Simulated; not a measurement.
Neutral radon, 86 electrons, occupied as [Xe] 4f14 5d9 6s2 6p6 7s1 (not the ground configuration).

Calculated with a radial shooting solver on a logarithmic mesh with Libxc functionals: Dirac Kohn-Sham, BLYP, spin-unpolarised, spherical densities, point nucleus; open shells fill j = l - 1/2 first.

Energy parts (eV):
| part | energy |
|---|---|
| total | -642754.41 |
| kinetic | 763092.67 |
| electron-nucleus | -1638176.52 |
| Hartree | 243894.76 |
| exchange-correlation | -11565.32 |

Orbitals (lengths in bohr, moments of r in powers of bohr; <r^-3> diverges for s and p1/2; r(max) is where P^2 peaks; r(90%) holds 90 % of the orbital's charge):
orbital  occ.  eigenvalue (eV)      <r^2>  r(90%)    r(max)  <r^-3>  small-component weight
1s1/2       2        -98474.98  0.0003148  0.0277  0.009112       -                1.09e-01
2s1/2       2        -17923.00   0.004692  0.0984   0.05362       -                2.54e-02
2p1/2       2        -17240.57   0.003277  0.0857   0.03889       -                2.55e-02
2p3/2       4        -14488.15   0.004452  0.0982   0.04707   27710                2.21e-02
3s1/2       2        -4402.665    0.03036   0.240    0.1510       -                8.61e-03
3p1/2       2        -4094.101    0.02747   0.231    0.1403       -                8.56e-03
3p3/2       4        -3471.535    0.03371   0.255    0.1568    6675                7.57e-03
3d3/2       4        -2972.470    0.02553   0.229    0.1212    1179                7.46e-03
3d5/2       6        -2842.182    0.02721   0.236    0.1257   940.7                7.20e-03
4s1/2       2        -1057.228     0.1435   0.511    0.3379       -                3.03e-03
4p1/2       2        -921.4229     0.1446   0.517    0.3347       -                2.93e-03
4p3/2       4        -764.8767     0.1742   0.567    0.3674    1690                2.55e-03
4d3/2       4        -545.6526     0.1776   0.583    0.3569   274.7                2.34e-03
4d5/2       6        -516.5018     0.1875   0.599    0.3666   213.8                2.25e-03
4f5/2       6        -230.2840     0.1935   0.634    0.3185   49.70                1.90e-03
4f7/2       8        -223.2358     0.1989   0.643    0.3229   46.87                1.86e-03
5s1/2       2        -210.8202     0.6586    1.09    0.7197       -                8.90e-04
5p1/2       2        -161.4732     0.7343    1.16    0.7477       -                8.02e-04
5p3/2       4        -128.3482     0.8917    1.27    0.8208   355.0                6.79e-04
5d3/2       4         -57.3607      1.241    1.54    0.9152   44.01                4.96e-04
5d5/2       5         -52.7819      1.321    1.59    0.9414   33.70                4.69e-04
6s1/2       2         -27.2972      3.632    2.58     1.614       -                1.86e-04
6p1/2       2         -14.9814      4.984    3.07     1.814       -                1.35e-04
6p3/2       4         -10.6727      6.525    3.53     2.041   43.80                1.03e-04
7s1/2       1          -2.0907      35.08    8.26     4.614       -                1.75e-05
7p1/2       0          -0.6839      75.62    12.3     6.480       -                7.57e-06

The highest occupied level is 7s1/2 at -2.091 eV. The density falls to 0.001 e/bohr^3 at r = 4.95 bohr.

Run time: the calculation behind this took 0.17 s of wall time on one thread (processor not recorded).
